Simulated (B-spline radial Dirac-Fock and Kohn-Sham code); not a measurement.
Np⁷⁰⁺: scattering cross sections and density moments

System: Np⁷⁰⁺ in the configuration [Ar] 3d5.

Input file task.json (cfg lists n, l and occupation; rrms is the nuclear radius in fm):

```json
{"items": [{
  "Z": 93,
  "q": 70,
  "cfg": [[1, 0, 2], [2, 0, 2], [2, 1, 6], [3, 0, 2], [3, 1, 6], [3, 2, 5]],
  "A": 237,
  "rrms": 5.7436,
  "do": ["scatter"],
  "s": [0.0, 0.05, 0.06, 0.07, 0.09, 0.11, 0.13, 0.16, 0.2, 0.25, 0.3, 0.38, 0.46, 0.57, 0.7, 0.86, 1.06, 1.3, 1.6, 1.96, 2.41, 2.97, 3.65],
  "pz": [0, 0.1, 0.2, 0.3, 0.4, 0.5, 0.6, 0.8, 1.0, 1.2, 1.4, 1.6, 1.8, 2.0, 2.5, 3.0, 4.0, 5.0, 7.0, 10.0, 15.0, 20.0, 30.0, 40.0, 60.0, 100.0],
  "hv_scatter": [2000, 5000, 17479.3, 20000, 30000, 200000, 500000, 1000000]
}]}
```

Run with: `python xray_run.py task.json out`

These are calculated numbers from a B-spline atomic structure program; the model is relativistic Hartree-Fock (Dirac-Fock) wave functions, averaged over the configuration.

- Sum of ⟨r⟩: 2.211 bohr
- Sum of ⟨r²⟩: 0.3061 bohr²
- Sum of ⟨1/r⟩: 602.75 per bohr
- Langevin diamagnetic susceptibility: -0.242 × 10⁻⁶ cm³/mol
- Lamb shielding (α²/3)Σ⟨1/r⟩: 10700 ppm

Coherent scattering is the Thomson cross section weighted by f₀², without anomalous dispersion; incoherent scattering is Klein-Nishina weighted by S. The Lamb formula is the non-relativistic shielding expression. Electron correlation is left out. A dash stands where the photon energy is too low for the approximation behind that column; near and below the binding energies the other columns are rough too.

| hν (keV) | coherent (b) | incoherent (b) | incoherent per electron (b) |
| --- | --- | --- | --- |
| 2 | 351.0 | – | – |
| 5 | 346.4 | – | – |
| 17.4793 | 293.3 | – | – |
| 20 | 278.6 | – | – |
| 30 | 219.2 | – | – |
| 200 | 17.96 | 7.168 | 0.312 |
| 500 | 3.654 | 6.057 | 0.263 |
| 1000 | 0.9960 | 4.669 | 0.203 |

Incoherent scattering overtakes coherent scattering between 200 and 500 keV.
